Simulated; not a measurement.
Values are calculated unless marked as measured or tabulated.
Au V, 75 electrons, occupied as [Xe] 4f14 5d7 (the NIST ground configuration). Code: a radial shooting solver on a logarithmic mesh with Libxc functionals. Model: Dirac Kohn-Sham, exchange-only LDA, spin-unpolarised, spherical densities, point nucleus; open shells fill j = l - 1/2 first.

Normalised radial functions P(r) = r R(r) (large component), r in bohr:

```
   r/bohr * 5s1/2, o 4f7/2 (the largest magnitude, 1.42, reaches the edge; | marks zero, & curves that meet)
 0.001551                             o *
 0.002428                             o  *
   0.0038                             o   *
 0.005948                             o   *
  0.00931                             o   *
  0.01457                             o *
  0.02281                            *o
   0.0357                        *    o
  0.05588                       *     |o
  0.08746                             | *o
   0.1369                             |        &
   0.2142                            *|                  o
   0.3353                *            |                          o
   0.5249                             |     *                 o
   0.8215                             |            o          *
    1.286                             |   o         *
    2.012                             |o*
     3.15                             &
     4.93                             &
    7.717                             &
```

5s1/2: eigenvalue -158.45 eV, 4 radial nodes at r = 0.0198, 0.0797, 0.207, 0.480 bohr, <r> = 0.921 bohr, 90 % of the charge inside 1.32 bohr. 4f7/2: eigenvalue -130.10 eV, 0 radial nodes, <r> = 0.502 bohr, 90 % of the charge inside 0.806 bohr.

Timing: the calculation behind this took 0.25 s of wall time on one thread of Arm Neoverse N1. The host was shared, so the time is rough.
